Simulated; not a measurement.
A made-up structure of C$_{2}$H$_{5}$BS, singlet:

C1  (0.158, 1.195, -0.184)
B2  (-0.210, -0.305, -0.449)
C3  (0.181, -1.439, 0.505)
S4  (-1.185, -1.450, 1.376)
H5  (0.967, 1.459, -0.879)
H6  (-1.980, -0.842, 2.297)
H7  (-0.672, 1.866, -0.419)
H8  (-0.777, -0.627, -1.457)
H9  (1.028, -2.101, 0.678)
(Å)

It is relaxed with PBE-D4/def2-SVP and then PBE0-D4/def2-TZVP. Atoms count as bonded within 1.22 times the sum of their covalent radii (H–H: 0.88 Å). The end point is not checked to be a true minimum.

Problem. Does its bonding change? (Judge from chemistry; the calculation decides.)

Solution. By the calculation: Yes. Formed: C1–C3, B2–S4; broken: none.

Where it ends: The first stage lowers the energy by 5.19 eV in 18 steps. It ends as C₂H₅BS ([CH2]1[BH]2[SH][CH]12):
C1  (0.075, 0.630, -0.012)
B2  (-0.680, -0.536, -0.727)
C3  (0.333, -0.792, 0.407)
S4  (-1.255, -1.345, 0.972)
H5  (0.890, 1.080, -0.577)
H6  (-1.654, -0.318, 1.772)
H7  (-0.376, 1.313, 0.709)
H8  (-1.054, -0.957, -1.769)
H9  (1.231, -1.318, 0.695)
(Å)

Labels in which every atom is bracketed show which atoms are joined, not bond orders.

For scale, one of the runs: PBE0-D4/def2-TZVP relaxation, 160 basis functions, launched by `dft run in.yaml --threads 2 --pin off --events-out ev --progress --plain --max-ram 4352MiB`. Hardware: 2 CPU threads of an Arm Neoverse V1, shared host. Wall time about 27 s.
